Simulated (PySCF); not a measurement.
Compound: C5H6O2.
SMILES with atom numbers: `[OH:1][CH2:2][c:3]1[cH:4][cH:5][cH:6][o:7]1` (hydrogens: H8 on O1; H9, H10 on C2; H11 on C4; H12 on C5; H13 on C6)

The same species was optimised twice, with GFN2-xTB and with PBE0-D3(BJ)/def2-SVP (PySCF), and the same property calculations (PySCF, gas phase) were run on both structures.

```csv
coordinate,GFN2-xTB,PBE0-D3(BJ)/def2-SVP,change
C4–C5 (Å),1.417,1.431,+0.014
C2–C3 (Å),1.496,1.487,-0.009
O1–C2 (Å),1.410,1.404,-0.006
C6–O7 (Å),1.344,1.350,+0.006
C5–C6 (Å),1.358,1.362,+0.004
C3–O7 (Å),1.354,1.357,+0.003
C3–C4 (Å),1.363,1.365,+0.002
C2–C3–C4 (°),132.3,134.6,+2.3
C2–C3–O7 (°),117.8,115.7,-2.1
C3–O7–C6 (°),107.2,107.8,+0.6
O1–C2–C3 (°),112.7,113.2,+0.5
C5–C6–O7 (°),110.7,110.3,-0.4
C4–C3–O7 (°),109.9,109.7,-0.2
C3–C4–C5 (°),106.3,106.3,0.0
C4–C5–C6 (°),105.9,105.9,0.0
O1–C2–C3–C4 (°),-114,-115,-1
```

Rotational constants: A = 7096, B = 1970, C = 1665 MHz (GFN2-xTB) against A = 7051, B = 1981, C = 1670 MHz (PBE0-D3(BJ)/def2-SVP). Point groups within 0.08 Å: C1 and C1.

On the GFN2-xTB structure: HOMO (eV) -6.66 [PBE0/pcSseg-1]; LUMO (eV) 0.09 [PBE0/pcSseg-1]; dipole (D) 1.63 [PBE0/pcSseg-1]; GIAO shielding of O1 (ppm) 294.1 [PBE0/pcSseg-1]; GIAO shielding of C2 (ppm) 123.7 [PBE0/pcSseg-1]; GIAO shielding of C3 (ppm) 25.5 [PBE0/pcSseg-1]; GIAO shielding of C4 (ppm) 72.2 [PBE0/pcSseg-1]; GIAO shielding of C5 (ppm) 69.5 [PBE0/pcSseg-1]; GIAO shielding of C6 (ppm) 40.0 [PBE0/pcSseg-1]; GIAO shielding of O7 (ppm) 38.1 [PBE0/pcSseg-1].

Problem. What do these properties become on the PBE0-D3(BJ)/def2-SVP structure?

Solution. 
| property | level | on GFN2-xTB | on PBE0-D3(BJ)/def2-SVP | change |
| --- | --- | --- | --- | --- |
| HOMO (eV) | PBE0/pcSseg-1 | -6.66 | -6.69 | -0.03 |
| LUMO (eV) | PBE0/pcSseg-1 | 0.09 | 0.08 | -0.01 |
| dipole (D) | PBE0/pcSseg-1 | 1.63 | 1.63 | 0.00 |
| energy, GFN2-xTB geometry as zero (kcal/mol) | PBE0/pcSseg-1 | 0.0 | -0.5 | -0.5 |
| GIAO shielding of O1 (ppm) | PBE0/pcSseg-1 | 294.1 | 296.0 | +1.9 |
| GIAO shielding of C2 (ppm) | PBE0/pcSseg-1 | 123.7 | 124.5 | +0.8 |
| GIAO shielding of C3 (ppm) | PBE0/pcSseg-1 | 25.5 | 25.1 | -0.4 |
| GIAO shielding of C4 (ppm) | PBE0/pcSseg-1 | 72.2 | 71.9 | -0.3 |
| GIAO shielding of C5 (ppm) | PBE0/pcSseg-1 | 69.5 | 68.1 | -1.4 |
| GIAO shielding of C6 (ppm) | PBE0/pcSseg-1 | 40.0 | 38.3 | -1.7 |
| GIAO shielding of O7 (ppm) | PBE0/pcSseg-1 | 38.1 | 33.1 | -5.0 |

The heavy atoms differ by 0.024 Å rms after alignment. Among bonds between heavy atoms C4–C5 changes most (+0.014 Å). Changes are differences of the printed values. Neither structure is proved a minimum here.

Conformer computed: `[OH:1][CH2:2][c:3]1[cH:4][cH:5][cH:6][o:7]1`: O1–C2–C3–C4 -115°, H–O1–C2–C3 -55°.

Wall time of the runs with 13 atoms in the input: PBE0/pcSseg-1 NMR shielding (2 runs), 10 to 14 s each; PBE0-D3(BJ)/def2-SVP geometry optimisation, 28 s. They ran on one thread (processor not recorded). Each time covers all that its run computed.
